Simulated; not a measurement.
All-electron atom: Ga III in [Ar] 3d9.5 4s1 4d0.5 (fractional occupations, a model configuration). All-electron calculation, scalar-relativistic Kohn-Sham, r2SCAN, spin-unpolarised, spherical densities, finite nucleus; meta-GGA in the generalised Kohn-Sham scheme; Fermi nuclear charge, rms radius 3.9973 fm. Program: a radial shooting solver on a logarithmic mesh with Libxc functionals.

Normalised radial functions P(r) = r R(r), r in bohr:

r              2s       3s      3d
0.004387   0.4319   0.1673  0.0000
0.005805   0.5417   0.2098  0.0001
0.007743   0.6725   0.2603  0.0002
0.01033    0.8158   0.3155  0.0004
0.01366    0.9544   0.3685  0.0009
0.01822    1.0714   0.4124  0.0020
0.02431    1.1218   0.4291  0.0043
0.03216    1.0530   0.3975  0.0093
0.04289    0.7971   0.2901  0.0197
0.05721    0.3038   0.0877  0.0406
0.0757    -0.3979  -0.1933  0.0793
0.101     -1.2355  -0.5096  0.1501
0.1347    -1.9523  -0.7249  0.2671
0.1782    -2.2589  -0.6773  0.4349
0.2376    -2.0191  -0.2588  0.6562
0.317     -1.3568   0.4486  0.8905
0.4194    -0.6708   1.1075  1.0664
0.5593    -0.2196   1.3900  1.1200
0.7401    -0.0457   1.1794  1.0168
0.9871    -0.0049   0.7033  0.7916
1.317     -0.0002   0.2878  0.5231
1.742     0.0000   0.0787  0.2908
2.323     0.0000   0.0121  0.1248
3.099     0.0000   0.0009  0.0382
4.1       0.0000   0.0000  0.0078
5.468     0.0000   0.0000  0.0008
7.294      0.0000   0.0000  0.0000
9.65       0.0000   0.0000  0.0000
12.87      0.0000   0.0000  0.0000

2s: eigenvalue -1302.2 eV, 1 radial node at r = 0.0652 bohr, <r> = 0.218 bohr, 90 % of the charge inside 0.337 bohr. 3s: eigenvalue -180.45 eV, 2 radial nodes at r = 0.0629, 0.266 bohr, <r> = 0.649 bohr, 90 % of the charge inside 0.971 bohr. 3d: eigenvalue -46.646 eV, 0 radial nodes, <r> = 0.773 bohr, 90 % of the charge inside 1.31 bohr.

The run behind this took 0.09 s of wall time on one thread (processor not recorded).
